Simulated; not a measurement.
A set of 12 reactions (redistribution), with CCSD(T)/CBS values in kJ/mol:

| reaction | ΔE |
| --- | --- |
| `[CH3][GeH2][AlH][C]#N` + `[OH][GeH3]` → `[CH3][GeH2][GeH3]` + `N#[C][AlH][OH]` | -129.0 |
| `CSB(O)Cl` + `C[O][Mo]([OH])([F])([F])([F])[F]` → `CSB(O)F` + `C[O][Mo]([OH])([F])([F])([F])[Cl]` | -38.7 |
| `[NH2][Sc]([OH])[OH]` + `[CH3][In]([Br])[Br]` → `[CH3][Sc]([OH])[OH]` + `[NH2][In]([Br])[Br]` | 104.6 |
| `CC(F)[SiH2]F` + `C=C[SiH2]O[SiH3]` → `C=C[SiH2]O[SiH2]F` + `CC(F)[SiH3]` | -24.4 |
| `[F][SbH][F]` + `[SiH3]P[SiH3]` → `[F][Sb]([F])[SiH3]` + `[SiH3]P` | 7.0 |
| `O[SiH]([SiH3])S` + `Cl[B](Cl)[GeH3]` → `O[SiH]([SiH3])[GeH3]` + `SB(Cl)Cl` | -20.0 |
| `[CH3][SnH2][CH2][SiH3]` + `BOC=N` → `[CH3][SnH2][O]C=N` + `BC[SiH3]` | 62.6 |
| `O/C=C/B(O)Cl` + `CC(C)O[SiH2]Cl` → `CC(C)OB(O)Cl` + `O/C=C/[SiH2]Cl` | 4.9 |
| `CCB(F)Cl` + `C=C(C)B(C)F` → `CCB(C)F` + `C=C(C)B(F)Cl` | -1.1 |
| `S[SiH2][TeH]` + `[SiH3]B(Cl)Cl` → `[SiH3][SiH2][TeH]` + `SB(Cl)Cl` | -31.4 |
| `[NH2][GaH][NH2]` + `N[SiH](N)O[SiH3]` → `[NH2][Ga]([NH2])[NH2]` + `N[SiH2]O[SiH3]` | 46.7 |
| `FC([SiH3])[SiH2]Cl` + `BN(C)CC` → `BN(CC)[SiH2]Cl` + `CC(F)[SiH3]` | -100.8 |

Gas-phase electronic energies from the program, PBE0-D4/def2-TZVP geometries. CCSD(T)/CBS is the MP2 limit (def2-TZVPP, def2-QZVPP) plus CCSD(T) − MP2 in def2-TZVPP, frozen cores. This one scheme is used for every species. Double bonds are as drawn, so ΔE can hold a change between cis and trans. Functionals use def2-TZVPP. Elements past krypton have def2 core potentials. For Br, Ga, Ge, In, Mo, Sb, Sc, Sn, Te outer-core shells are correlated without core-valence functions, which leaves a few kJ/mol of doubt a bond. Scalar relativity is left out up to krypton. Each species was taken in one conformer, which may not be the lowest.

Task: Give the mean, mean absolute and largest difference (level minus CCSD(T)/CBS, kJ/mol) for: PBE-D4, r2SCAN-D4, ωB97M-V, PBE, r2SCAN, PBE0, HF/def2-TZVPP, MP2/def2-TZVPP, SCS-MP2/def2-TZVPP, CCSD/def2-TZVPP, HF/def2-QZVPP, MP2/def2-QZVPP, HF/CBS(def2), MP2/CBS(def2). (Best estimate.)

Result: the program gave:
```json
{"level": "PBE-D4", "mean": "1.2", "mean absolute": "6.7", "largest": "14.0"}
{"level": "r2SCAN-D4", "mean": "0.7", "mean absolute": "5.0", "largest": "-11.4"}
{"level": "ωB97M-V", "mean": "2.0", "mean absolute": "2.7", "largest": "11.4"}
{"level": "PBE", "mean": "1.1", "mean absolute": "7.0", "largest": "15.8"}
{"level": "r2SCAN", "mean": "0.7", "mean absolute": "5.1", "largest": "-11.6"}
{"level": "PBE0", "mean": "1.0", "mean absolute": "4.9", "largest": "10.4"}
{"level": "HF/def2-TZVPP", "mean": "1.8", "mean absolute": "4.0", "largest": "-11.4"}
{"level": "MP2/def2-TZVPP", "mean": "-0.2", "mean absolute": "3.8", "largest": "8.7"}
{"level": "SCS-MP2/def2-TZVPP", "mean": "0.6", "mean absolute": "2.7", "largest": "6.7"}
{"level": "CCSD/def2-TZVPP", "mean": "1.2", "mean absolute": "2.1", "largest": "5.3"}
{"level": "HF/def2-QZVPP", "mean": "1.6", "mean absolute": "3.9", "largest": "-11.9"}
{"level": "MP2/def2-QZVPP", "mean": "-0.8", "mean absolute": "3.1", "largest": "-9.1"}
{"level": "HF/CBS(def2)", "mean": "1.6", "mean absolute": "3.9", "largest": "-12.0"}
{"level": "MP2/CBS(def2)", "mean": "-1.0", "mean absolute": "2.7", "largest": "-9.5"}
```

The largest T1 diagnostic in the set is 0.025, for `C[O][Mo]([OH])([F])([F])([F])[Cl]` (customary mark 0.02).

CCSD(T)/CBS is a level of theory with its own doubt, and the functionals carry their triple-zeta basis error, so these figures describe this set and don't rank the functionals.

Wall times of runs on species here (4 to 15 atoms): PBE-D4/def2-TZVPP single point (46 runs), 0.4 to 12 s each on 2 to 4 threads, plus one NVIDIA H100 GPU for 8 of the runs; r2SCAN-D4/def2-TZVPP single point (46 runs), 0.75 to 20 s each on 2 to 4 threads, plus one NVIDIA H100 GPU for 8 of the runs; wB97M-V/def2-TZVPP single point (46 runs), 1.3 to 31 s each on 2 to 4 threads, plus one NVIDIA H100 GPU for 8 of the runs; CCSD(T)/def2-QZVPP single point (5 runs), 4.7 s to 3.9 min each on 2 to 4 threads, plus one NVIDIA H100 GPU for 4 of the runs; PBE0-D4/def2-TZVP relaxation (46 runs), 2.2 s to 2.9 min each on 2 to 4 threads, plus one NVIDIA H100 GPU for 8 of the runs; PBE0-D4/def2-TZVP vibrational analysis (35 runs), 11 s to 17 min each on 2 to 4 threads, plus one NVIDIA H100 GPU for 3 of the runs. They ran on various AMD EPYC, Arm Neoverse and Intel Xeon processors (where recorded). Some hosts and some GPUs were shared, and the program was a development build.
